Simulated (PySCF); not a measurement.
Rows and methods have been separated. Pair them.

Compound: Ga(CNMe)H3, C₂H₆GaN.
Cartesian coordinates in Å at the PBE0-D3(BJ)/def2-SVP level; atoms count from 1:
```xyz
10
C2H6GaN angstrom
Ga     0.011   -0.008   -2.454
C      0.022   -0.007   -0.332
N      0.015   -0.008    0.829
C      0.012   -0.007    2.237
H     -1.023   -0.037    2.605
H      0.501    0.905    2.607
H      0.555   -0.887    2.609
H      1.571   -0.004   -2.711
H     -0.775    1.342   -2.695
H     -0.764   -1.365   -2.691
```

The closed-shell ground state was solved 3 times with PySCF (density fitting, gas phase), always in the pcSseg-1 (pcSseg-2 on Ga) basis (144 functions), with these functionals: B3LYP, PBE and PBE0. The calculation is non-relativistic and has no spin–orbit coupling, an omission that weighs most on gallium.

```csv
row,total energy (Eh),HOMO (eV),LUMO (eV),dipole (D)
P,-2059.4589,-7.19,-0.96,7.43
Q,-2058.9314,-6.19,-1.74,7.34
R,-2058.9713,-7.39,-0.72,7.45
```

Which functional belongs to which row?

P = B3LYP, Q = PBE, R = PBE0. By rising HOMO–LUMO gap: PBE (GGA) 4.45 eV; B3LYP (global hybrid, 20 % exact exchange) 6.23 eV; PBE0 (global hybrid, 25 % exact exchange) 6.67 eV. Total energies of different functionals aren't bounds to one another; each is stationary for its own functional.

Wall-clock times with 10 atoms in the input: B3LYP/pcSseg-1 Ga:pcSseg-2 NMR shielding, 31 s; PBE/pcSseg-1 Ga:pcSseg-2 NMR shielding, 51 s; PBE0/pcSseg-1 Ga:pcSseg-2 NMR shielding, 53 s. They ran on one thread of Intel Xeon at 2.5 GHz. The times give a sense of scale, and aren't a controlled comparison. The hosts were shared with other jobs.
